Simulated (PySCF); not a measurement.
## Rn⁷⁴⁺: ionisation energy

Rn⁷⁴⁺ [Ne] 3s2 → Rn⁷⁵⁺ [Ne] 3s1 [3s1/2^1, M_J = 1/2], as a difference of total energies. Calculation: PySCF 2.14, in an even-tempered Gaussian basis (17 s from 28 bohr⁻², ratio 2.4; 14 p from 37 bohr⁻², ratio 2.4; 4 d from 120 bohr⁻², ratio 2.6; 4 f from 180 bohr⁻², ratio 2.6); the two-component X2C-1e Hamiltonian. Correlated levels: 1s2 frozen; the 44 highest virtual spinors dropped. "Screened" scales the spin-orbit matrix elements by Boettger's factors to mimic the two-electron term; Breit and QED terms are absent.

```
                    method  ionisation energy (eV)
           GHF (spin-free)                 10136.0
          GMP2 (spin-free)                 10139.2
 GHF (screened spin-orbit)                 10134.3
GMP2 (screened spin-orbit)                 10138.3
```

How much does correlation contribute at GMP2 (screened spin-orbit)?

10138.3 − (10134.3) = 4.0 eV, measured against GHF (screened spin-orbit).

Breit and QED terms and the two-electron picture change are absent.

For comparison: 10120 ± 90 eV (theoretical estimate listed by NIST; NIST Atomic Spectra Database, ionization energies).
